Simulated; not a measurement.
Values are calculated unless marked as measured or tabulated.
How relativity changes the ionisation of neutral nobelium ([Rn] 5f14 7s2) to No+ ([Rn] 5f14 7s1). Spin-unpolarised spherical Kohn-Sham, BLYP, point nucleus unless stated (finite: rms radius 5.8989 fm), a radial shooting solver on a logarithmic mesh with Libxc functionals. A level marked "c x" has the speed of light scaled by that factor.

| level | E(No) (hartree) | E(No+) (hartree) | IE (eV) | HOMO | <r> HOMO (bohr) |
|---|---|---|---|---|---|
| non-rel. | -32795.5737 | -32795.3695 | 5.555 | 7s | 4.531 |
| scalar-rel. | -36593.9518 | -36593.6983 | 6.896 | 7s | 3.749 |
| scalar-rel., finite nucleus | -36543.0674 | -36542.8148 | 6.875 | 7s | 3.759 |
| Dirac | -36813.5994 | -36813.3452 | 6.919 | 7s1/2 | 3.748 |
| Dirac, finite nucleus | -36761.2038 | -36760.9503 | 6.897 | 7s1/2 | 3.757 |
| Dirac, c x 1.25 | -35022.2173 | -35021.9889 | 6.217 | 7s1/2 | 4.095 |
| Dirac, c x 3 | -33124.8602 | -33124.6529 | 5.641 | 7s1/2 | 4.467 |

NIST Atomic Spectra Database: 6.626 eV (measured). The relativistic part of the total energy of No is -3966 hartree (Dirac, finite nucleus), 12 % of the non-relativistic value. Spin polarisation and multiplet splitting of open shells are left out at every level.

Beside tabulated values, note that relativity, absent from the non-relativistic runs, is large for the heavy elements, and spin-unpolarised runs miss the spin-polarisation part of the exchange energy of open shells, and scalar-relativistic runs lack spin-orbit coupling.

Run times: 14 timed runs behind this took 0.15 to 0.29 s of wall time each (median 0.23 s), on one thread (processor not recorded).
